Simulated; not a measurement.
Polarisability of the dubnium ion Db3+, [Rn] 5f14 6d2, at imaginary frequency. Calculated with a radial shooting solver on a logarithmic mesh with Libxc functionals: scalar-relativistic Kohn-Sham, LDA (Slater exchange, VWN5 correlation), spin-polarised, spherical densities, finite nucleus; open shells are filled with parallel spins first (spin-orbit coupling, left out, can overturn this in heavy ions); Fermi nuclear charge, rms radius 5.96 fm (estimated from 0.836 A^(1/3) + 0.57 fm). Response by self-consistent Sternheimer equations with the Hartree and adiabatic LDA kernel, the relativistic mass of each level held fixed and spin-orbit coupling left out.

| w (hartree) | alpha1(iw) (bohr^3) |
|---|---|
| 0.00266 | 10.30 |
| 0.0143 | 10.29 |
| 0.0360 | 10.24 |
| 0.0697 | 10.09 |
| 0.118 | 9.754 |
| 0.186 | 9.134 |
| 0.280 | 8.223 |
| 0.413 | 7.111 |
| 0.605 | 5.902 |
| 0.892 | 4.656 |
| 1.35 | 3.411 |
| 2.12 | 2.235 |
| 3.59 | 1.238 |
| 6.94 | 0.5139 |
| 17.5 | 0.1199 |

Static values: alpha1 = 10.30 bohr^3 (1.526 angstrom^3; uncoupled 16.27). C6 = 66.35, triple-dipole C9 = 430.6 atomic units. One-pole (London) frequency 4 C6 / (3 alpha1^2) = 0.834 hartree, against 1.040 for minus the highest occupied eigenvalue.

Timing: the run behind this took 2 s of wall time on one thread (processor not recorded).
